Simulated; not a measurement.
The numbers below are computed, except where a source is named.
Species: the rutherfordium ion Rf+. Configuration: [Rn] 5f14 6d1 7s2 (the NIST ground configuration). Level of theory: scalar-relativistic Kohn-Sham, PBE, spin-polarised, spherical densities, finite nucleus; open shells are filled with parallel spins first (spin-orbit coupling, left out, can overturn this in heavy ions); Fermi nuclear charge, rms radius 5.95 fm (estimated from 0.836 A^(1/3) + 0.57 fm) (a radial shooting solver on a logarithmic mesh with Libxc functionals).

Local quantities along the radius. ELF = 1/(1 + alpha^2) is the electron localisation function; alpha = (tau - tau_W)/tau_unif compares the Pauli kinetic energy density with that of the uniform gas (summed over spins). tau is taken from the large components.

r (bohr),ELF,alpha
0.0005686,1.000,0.01379
0.0007768,1.000,0.01628
0.001061,1.000,0.01987
0.001462,0.999,0.02549
0.001997,0.999,0.03437
0.002728,0.998,0.04980
0.003756,0.994,0.08019
0.005132,0.980,0.1434
0.007011,0.922,0.2910
0.009655,0.700,0.6542
0.01319,0.393,1.242
0.01802,0.365,1.320
0.02482,0.616,0.7902
0.0339,0.751,0.5763
0.04632,0.580,0.8501
0.06378,0.349,1.365
0.08714,0.601,0.8150
0.119,0.658,0.7214
0.1639,0.329,1.428
0.224,0.617,0.7881
0.306,0.646,0.7408
0.4214,0.290,1.566
0.5756,0.619,0.7852
0.7864,0.548,0.9084
1.083,0.474,1.054
1.48,0.483,1.035
2.021,0.276,1.622
2.784,0.287,1.575
3.803,0.532,0.9379
5.195,0.289,1.568
7.154,0.011,9.300
9.774,0.000,170.1

On this mesh the ELF has minima near r = 0.015, 0.064, 0.16, 0.42, 1.1, 2.4 bohr, which separate the shells, and maxima near 0.034 (0.75), 0.10 (0.70), 0.26 (0.71), 0.68 (0.63), 1.3 (0.50), 3.8 (0.53).

Cost: the calculation behind this took 0.5 s (wall time) on one thread (processor not recorded).
